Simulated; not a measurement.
Species: Pm3+. Configuration: [Xe] 4f4.

Method: Dirac Kohn-Sham, Wu-Cohen GGA, spin-unpolarised, spherical densities, point nucleus; open shells fill j = l - 1/2 first; computed with a radial shooting solver on a logarithmic mesh with Libxc functionals.

Energy parts (eV):
part                      energy
total                 -272788.55
kinetic                295012.34
electron-nucleus      -665765.52
Hartree                104163.91
exchange-correlation    -6199.28

Orbitals (lengths in bohr, moments of r in powers of bohr; r(90%) holds 90 % of the orbital's charge):
orbital,occ.,eigenvalue (eV),<r>,r(90%)
1s1/2,2,-45006.56,0.02318,0.0419
2s1/2,2,-7339.791,0.09846,0.153
2p1/2,2,-6952.834,0.08245,0.136
2p3/2,4,-6392.562,0.08897,0.144
3s1/2,2,-1625.122,0.2602,0.382
3p1/2,2,-1459.149,0.2499,0.375
3p3/2,4,-1346.534,0.2625,0.393
3d3/2,4,-1057.775,0.2340,0.366
3d5/2,6,-1033.375,0.2379,0.371
4s1/2,2,-347.7885,0.5921,0.851
4p1/2,2,-284.5957,0.6070,0.883
4p3/2,4,-259.8616,0.6354,0.924
4d3/2,4,-155.8126,0.6794,1.02
4d5/2,6,-151.3967,0.6895,1.04
5s1/2,2,-69.2052,1.406,2.02
5p1/2,2,-51.5866,1.559,2.26
5p3/2,4,-47.9198,1.637,2.37
4f5/2,4,-31.8545,0.9333,1.59
4f7/2,0,-31.3257,0.9433,1.61

The highest occupied level is 4f5/2 at -31.854 eV. Summed over all electrons, <r^2> = 36.75 bohr^2, which gives a Langevin (diamagnetic) susceptibility term of -29.1 x 10^-6 cm^3/mol. For comparison, the ionisation energy in NIST's Atomic Spectra Database is 41.2 eV (semi-empirical). In exact Kohn-Sham theory the highest level is minus the ionisation energy, but local and semilocal functionals leave it too shallow, through self-interaction and a potential that decays too fast; potentials with the right tail come closer. The density falls to 0.001 e/bohr^3 at r = 3.34 bohr.

Beside tabulated values, note that spin-unpolarised runs miss the spin-polarisation part of the exchange energy of open shells.

Timing: the run behind this took 0.16 s of wall time on one thread (processor not recorded).
